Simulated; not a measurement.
Reactions of `F[Si](F)(Cl)S[SiH2]Cl`.

Computed with an electronic-structure code on PBE0-D4/def2-TZVP structures; ΔE is electronic, products minus reactants. CCSD(T)/CBS adds triple-zeta CCSD(T) − MP2 to the extrapolated MP2 energy (def2 sets, frozen cores). This one scheme is used for every species, atoms too. DFT in def2-TZVPP. No spin–orbit coupling; open shells (•) take unrestricted orbitals. Spin–orbit coupling would lower the free atoms: a little for Cl, F, S, Si. One conformer a species, not always the lowest.

| reaction | CCSD(T)/CBS(def2) (kcal/mol) |
| --- | --- |
| `F[Si](F)(Cl)S[SiH2]Cl` + HCl → `F[Si](Cl)(Cl)S[SiH2]Cl` + H–F | 10.9 |
| `F[Si](F)(Cl)S[SiH2]Cl` + `CN[SiH2]O` → `CN([SiH2]O)[SiH2]Cl` + `F[Si](F)(S)Cl` | ? |
| `F[Si](F)(Cl)S[SiH2]Cl` + H₂ → `F[SiH](Cl)S[SiH2]Cl` + H–F | ? |
| `F[Si](F)(Cl)S[SiH2]Cl` → 2 Cl• + 2 F• + 2 H• + S• + 2 Si• | 789.1 |
| `F[Si](F)(Cl)S[SiH2]Cl` + `CO[SiH3]` → `CO[SiH2][SiH2]Cl` + `F[Si](F)(S)Cl` | 16.9 |
| `F[Si](F)(Cl)S[SiH2]Cl` + CH₃SH → `CS[Si](F)(F)Cl` + `S[SiH2]Cl` | -0.3 |

Fill in the missing values. (Estimate.)

Computed: `F[Si](F)(Cl)S[SiH2]Cl` + `CN[SiH2]O` → `CN([SiH2]O)[SiH2]Cl` + `F[Si](F)(S)Cl`: -0.8 kcal/mol; `F[Si](F)(Cl)S[SiH2]Cl` + H₂ → `F[SiH](Cl)S[SiH2]Cl` + H–F: +29.7 kcal/mol.

Largest T1 diagnostic: 0.012, for Si•.

Wall-clock times of runs on species here: PBE0-D4/def2-TZVP vibrational analysis (10 runs), 0.15 s to 3.2 min each. They ran on 2 to 4 threads of various Arm Neoverse and Intel Xeon processors (where recorded). Some shared hosts; development build.
